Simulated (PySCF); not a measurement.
**Optical rotation: `[BH3-][C@@H]1C[Si@@H](F)[SiH2]1`, [C2H9BFSi2]-, charge -1**

Cartesian coordinates in Å; atom numbers follow the order of the lines, from 1:
```xyz
15

B    -1.8417   -0.2736    0.2583
C    -0.5639    0.4453   -0.5351
C     0.4402   -0.6276   -1.0529
Si    1.6651   -0.6081    0.4037
F     3.2407   -0.5804   -0.1511
Si    0.5208    1.3607    0.7220
H    -1.4136   -0.9449    1.1961
H    -2.5956    0.5854    0.6903
H    -2.4429   -0.9991   -0.5161
H    -0.9510    1.0501   -1.3636
H    -0.0700   -1.5689   -1.2606
H     0.9233   -0.3170   -1.9895
H     1.8116   -1.8424    1.1860
H     1.2317    2.6148    0.3199
H     0.0407    1.7138    2.0708
```

Total charge -1.

Computed with TDDFT wB97X-D/aug-pcseg-0 circular dichroism and optical rotation, one conformer, gas phase in PySCF 2.14.0. Geometry: GFN2-xTB.

For a gas-phase anion, states above the detachment energy (about 4.5 eV, taken as minus the energy of the highest occupied orbital) lie in the continuum and depend on the basis.

Stereocentres: C2 R, Si4 S.

Task: What is the specific rotation at 694.3, 300 nm?

Result: [α] in deg dm⁻¹ (g/mL)⁻¹:
| λ (nm) | origin-invariant length gauge | modified velocity gauge | length gauge (centre of mass) | isotropic polarisability (au) |
| --- | --- | --- | --- | --- |
| 694.3 | +100.0 | +50.2 | +113.6 | 103.3 |
| 300 | +991.5 | +442.7 | +1106.2 | 124.1 |

Task: And for the mirror image at 694.3 nm?

Result: -100.0 deg dm⁻¹ (g/mL)⁻¹ (origin-invariant length gauge): the same size and the opposite sign.

Task: What is the molar rotation [Φ] = [α]·M/100 of the geometry above at 694.3 nm?

Result: With M = 119.07 g/mol, +119.1 deg cm² dmol⁻¹ (origin-invariant length gauge).

The first excitation lies at 5.23 eV (237 nm) with R = -15.5 × 10⁻⁴⁰ esu² cm² (velocity form).

Timing: the PySCF run behind this (15 atoms in its input) took 29 s on one thread of Arm Neoverse V1, with a peak memory of 0.68 GiB. The host was shared, so the time is rough.
